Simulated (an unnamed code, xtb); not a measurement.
PBE against PBE0 for [C3H9Ge]+, multiplicity 1. Each level is taken at its own relaxed geometries (xtb for GFN2-xTB; the unnamed code for the rest; where no basis is named, def2-TZVP; DFT functionals carry a dispersion term only where D3 is named).

The structure compared is the lowest at PBE0 among those that both levels reach and that pass the checks made (modes over 15 cm⁻¹, clear bonding, no singlet with degenerate open orbitals and, where defined, T1 under 0.022 for singlets or 0.03 for open shells and <S²> within 0.1 of the pure value). Its geometry at PBE0:

```xyz
13

C     -0.4114     1.4747     0.0115
C     -0.1708     0.0530     0.0278
C     -1.2852    -0.8628     0.0540
Ge     1.7198    -0.6283    -0.0414
H     -1.4150     1.7709    -0.3017
H     -0.3534     1.6998     1.1029
H      0.3815     2.0754    -0.4373
H     -2.2426    -0.4195     0.3357
H     -1.3710    -1.1244    -1.0266
H     -1.0834    -1.8139     0.5498
H      1.7116    -2.0187     0.5816
H      1.9736    -0.6272    -1.5521
H      2.5464     0.4214     0.6956
```
Charge +1, spin multiplicity 1.

```json
[
 {"quantity": "mean C–C bond (Å)", "GFN2-xTB": "1.437", "PBE": "1.449", "PBE0": "1.442", "PBE − PBE0": "+0.007"},
 {"quantity": "mean C–Ge bond (Å)", "GFN2-xTB": "2.002", "PBE": "2.016", "PBE0": "2.011", "PBE − PBE0": "+0.005"},
 {"quantity": "mean C–H bond (Å)", "GFN2-xTB": "1.096", "PBE": "1.107", "PBE0": "1.100", "PBE − PBE0": "+0.008"},
 {"quantity": "mean Ge–H bond (Å)", "GFN2-xTB": "1.487", "PBE": "1.538", "PBE0": "1.527", "PBE − PBE0": "+0.011"},
 {"quantity": "highest mode (cm⁻¹)", "GFN2-xTB": "3026", "PBE": "3071", "PBE0": "3163", "PBE − PBE0": "-93"},
 {"quantity": "harmonic zero-point energy (kcal/mol)", "GFN2-xTB": "61.55", "PBE": "61.81", "PBE0": "63.88", "PBE − PBE0": "-2.07"}
]
```

The ab initio and DFT runs are restricted. Only some starts were tried; other isomers or loose complexes may lie lower. Modes are matched by rank, not by symmetry. 

PBE0 is itself an approximate functional, so these are differences between two approximations. Differences are taken before rounding.
Bonds are judged by distance (1.2 times the sum of covalent radii, 1.32 for bridging hydrogen, 1.5 where pieces are held stiffly; atoms across a flat four-ring of two O, N, S or halogen bridges, and doubly bridged s-block atoms, are not joined).
